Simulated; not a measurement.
Geometry (Å), basis def2-TZVPPD:
```xyz
1

Pt     0.00000     0.00000     0.00000
```

Output of a run of the program:

```
Functional definition: HF
integrals: 0.04 GiB planned
404 factors; integrals over basis functions are off by at most 1.8e-4 eV
mean field: 0.10 GiB planned
mean field evaluation 1: about -3220.9096 eV, gradient 1.8e1 eV
mean field evaluation 2: about -3220.9695 eV, gradient 1.7e1 eV
mean field evaluation 4: about -3222.0261 eV, gradient 1.2e0 eV
mean field evaluation 8: about -3222.0514 eV, gradient 2.9e-4 eV
mean field evaluation 16: about -3219.1423 eV, gradient 2.0e1 eV
mean field evaluation 32: about -3220.8238 eV, gradient 1.8e-1 eV
mean field evaluation 64: about -3222.0514 eV, gradient 5.0e-4 eV
mean field evaluation 96: about -3220.6403 eV, gradient 3.1e-6 eV
mean field evaluation 128: about -3220.6398 eV, gradient 1.3e-3 eV
mean field evaluation 160: about -3220.6392 eV, gradient 6.9e-2 eV
mean field evaluation 192: about -3217.3540 eV, gradient 2.3e1 eV
mean field evaluation 224: about -3222.0514 eV, gradient 5.7e-2 eV
mean field evaluation 256: about -3222.0497 eV, gradient 4.7e-2 eV
mean field evaluation 288: about -3220.5400 eV, gradient 2.7e0 eV
mean field evaluation 320: about -3220.6400 eV, gradient 4.3e-3 eV
mean field evaluation 352: about -3222.0257 eV, gradient 1.2e0 eV
mean field evaluation 384: about -3220.6634 eV, gradient 2.5e-1 eV
mean field evaluation 416: about -3213.7938 eV, gradient 1.2e1 eV
mean field evaluation 448: about -3220.6926 eV, gradient 1.1e-3 eV
mean field evaluation 480: about -3220.3890 eV, gradient 3.2e-6 eV
mean field evaluation 512: about -3222.0514 eV, gradient 1.4e-3 eV
mean field evaluation 544: about -3218.1324 eV, gradient 9.4e-7 eV
mean field evaluation 576: about -3220.7179 eV, gradient 3.5e-3 eV
mean field evaluation 608: about -3220.6378 eV, gradient 1.2e-1 eV
mean field evaluation 640: about -3220.3869 eV, gradient 2.0e-1 eV
mean field evaluation 672: about -3220.3327 eV, gradient 3.0e-3 eV
mean field evaluation 704: about -3220.3327 eV, gradient 1.1e-3 eV
mean field evaluation 736: about -3219.9946 eV, gradient 5.0e-1 eV
mean field evaluation 768: about -3219.8057 eV, gradient 3.3e0 eV
mean field evaluation 800: about -3219.5917 eV, gradient 5.2e-1 eV
mean field evaluation 832: about -3220.1264 eV, gradient 2.6e0 eV
mean field evaluation 864: about -3219.4663 eV, gradient 4.7e-1 eV
mean field evaluation 896: about -3218.7065 eV, gradient 1.4e1 eV
mean field evaluation 928: about -3218.3243 eV, gradient 2.9e-2 eV
mean field evaluation 960: about -3218.3395 eV, gradient 3.1e-4 eV
mean field evaluation 992: about -3220.6595 eV, gradient 4.0e-2 eV
mean field evaluation 1024: about -3220.3701 eV, gradient 6.1e-2 eV
mean field evaluation 1056: about -3218.3409 eV, gradient 2.2e1 eV
mean field evaluation 1088: about -3222.0493 eV, gradient 3.1e-1 eV
mean field evaluation 1120: about -3221.5849 eV, gradient 1.2e1 eV
mean field evaluation 1152: about -3222.0507 eV, gradient 1.8e-1 eV
mean field evaluation 1184: about -3220.6641 eV, gradient 3.2e-3 eV
mean field evaluation 1216: about -3220.6633 eV, gradient 2.0e-2 eV
mean field evaluation 1248: about -3220.5392 eV, gradient 4.1e-1 eV
mean field evaluation 1280: about -3220.5175 eV, gradient 1.5e0 eV
mean field evaluation 1312: about -3219.8598 eV, gradient 1.5e1 eV
mean field evaluation 1344: about -3220.6614 eV, gradient 1.3e-1 eV
mean field evaluation 1376: about -3220.6180 eV, gradient 2.4e-2 eV
mean field evaluation 1408: about -3220.6196 eV, gradient 4.5e-1 eV
mean field evaluation 1440: about -3220.6177 eV, gradient 4.0e-1 eV
mean field evaluation 1472: about -3220.6177 eV, gradient 1.0e-3 eV
mean field evaluation 1504: about -3220.6178 eV, gradient 3.0e-3 eV
mean field evaluation 1536: about -3220.6149 eV, gradient 1.5e-1 eV
mean field evaluation 1568: about -3220.1996 eV, gradient 1.5e0 eV
mean field evaluation 1600: about -3220.3878 eV, gradient 1.5e-1 eV
mean field evaluation 1632: about -3219.6178 eV, gradient 1.7e-2 eV
mean field evaluation 1664: about -3219.6216 eV, gradient 1.7e-1 eV
mean field evaluation 1696: about -3218.4465 eV, gradient 1.5e1 eV
mean field evaluation 1728: about -3222.0514 eV, gradient 6.1e-4 eV
mean field evaluation 1760: about -3220.3272 eV, gradient 2.6e-1 eV
mean field evaluation 1792: about -3220.6161 eV, gradient 1.4e-1 eV
mean field evaluation 1824: about -3220.3704 eV, gradient 1.9e-2 eV
mean field evaluation 1856: about -3220.3036 eV, gradient 4.2e-1 eV
mean field evaluation 1888: about -3219.2790 eV, gradient 2.4e1 eV
mean field evaluation 1920: about -3218.1165 eV, gradient 2.4e1 eV
mean field evaluation 1952: about -3220.7563 eV, gradient 5.7e-1 eV
mean field evaluation 1984: about -3219.4296 eV, gradient 4.0e-1 eV
mean field -3222.05140226 eV, -118.4082050483 hartree, gradient 3.3e-6 eV, S^2 0.756688; 48 other end points of the search recorded, 0 dependent functions left out
determinant -3222.05140226 eV, -118.4082050483 hartree, with singles and doubles -3231.18172875 eV, -118.7437383578 hartree
determinant -3222.05043823 eV, -118.4081696207 hartree, with singles and doubles -3231.18215270 eV, -118.7437539379 hartree
determinant -3220.82450476 eV, -118.3631173967 hartree, with singles and doubles -3230.22387039 eV, -118.7085377124 hartree
determinant -3220.71788756 eV, -118.3591992867 hartree, with singles and doubles -3228.70560784 eV, -118.6527425928 hartree
determinant -3220.69264457 eV, -118.3582716241 hartree, with singles and doubles -3228.66105897 eV, -118.6511054522 hartree
determinant -3220.66445224 eV, -118.3572355749 hartree, with singles and doubles -3228.69423060 eV, -118.6523244872 hartree
determinant -3220.65983726 eV, -118.3570659776 hartree, with singles and doubles -3228.68264780 eV, -118.6518988270 hartree
determinant -3220.64139573 eV, -118.3563882638 hartree, with singles and doubles -3228.34954067 eV, -118.6396573658 hartree
determinant -3220.64028903 eV, -118.3563475934 hartree, with singles and doubles -3228.35541476 eV, -118.6398732347 hartree
determinant -3220.63979134 eV, -118.3563293036 hartree, with singles and doubles -3228.35737035 eV, -118.6399451012 hartree
determinant -3220.61773633 eV, -118.3555187970 hartree, with singles and doubles -3228.61523118 eV, -118.6494213119 hartree
determinant -3220.39103417 eV, -118.3471876461 hartree, with singles and doubles -3228.53034578 eV, -118.6463018308 hartree
determinant -3220.38899391 eV, -118.3471126681 hartree, with singles and doubles -3228.20917082 eV, -118.6344988687 hartree
determinant -3220.37044746 eV, -118.3464310985 hartree, with singles and doubles -3228.49241272 eV, -118.6449078169 hartree
determinant -3220.33267387 eV, -118.3450429448 hartree, with singles and doubles -3228.12816640 eV, -118.6315220112 hartree
determinant -3220.32757267 eV, -118.3448554793 hartree, with singles and doubles -3228.45812899 eV, -118.6436479128 hartree
determinant -3219.66294326 eV, -118.3204307988 hartree, with singles and doubles -3227.74991508 eV, -118.6176215318 hartree
determinant -3219.61781623 eV, -118.3187724112 hartree, with singles and doubles -3228.13095095 eV, -118.6316243416 hartree
determinant -3219.60242083 eV, -118.3182066406 hartree, with singles and doubles -3227.65999799 eV, -118.6143171395 hartree
determinant -3219.56217988 eV, -118.3167278129 hartree, with singles and doubles -3227.61693092 eV, -118.6127344540 hartree
determinant -3219.46827967 eV, -118.3132770439 hartree, with singles and doubles -3227.45158801 eV, -118.6066582140 hartree
determinant -3219.37356805 eV, -118.3097964559 hartree, with singles and doubles -3227.33272943 eV, -118.6022902418 hartree
determinant -3222.05140226 eV, -118.4082050483 hartree, with singles and doubles -3231.18228670 eV, -118.7437588621 hartree
determinant -3222.05043823 eV, -118.4081696207 hartree, with singles and doubles -3231.18263870 eV, -118.7437717978 hartree
4 core orbitals not correlated
reference -3222.05140226 eV, -118.4082050483 hartree; 6, 5 occupied and 49, 50 virtual orbitals, 404 factors
second order -9.74210644 eV of doubles, -0.00000000 eV of singles
coupled cluster: 0.14 GiB planned
cycle   1  -9.13088522 eV  change   -7.9e-7 eV  update   2.5e-6
perturbative correction -0.46028452 eV, -0.0169151440 hartree
Total energy: -3231.64257200 eV, -118.7606740351 hartree
```

Task: Write an input that produces this run.

Result: Several could match; the one computed here: 
```yaml
crystal:
  periodic: [false, false, false]
  atoms:
    - {symbol: Pt, position_ang: [0.00000000, 0.00000000, 0.00000000]}
basis:
  gaussian:
    orbitals: def2-TZVPPD.json
total_charge: -1
magnetization: {spin_polarized: true, initial_magnetization: 1}
correlation: {method: ccsd_t, electrons: outside_noble_gas}
scf: {lower_state_search: full}
``` A basis named .json is the Basis Set Exchange file of that set.

Keys are those of the program.
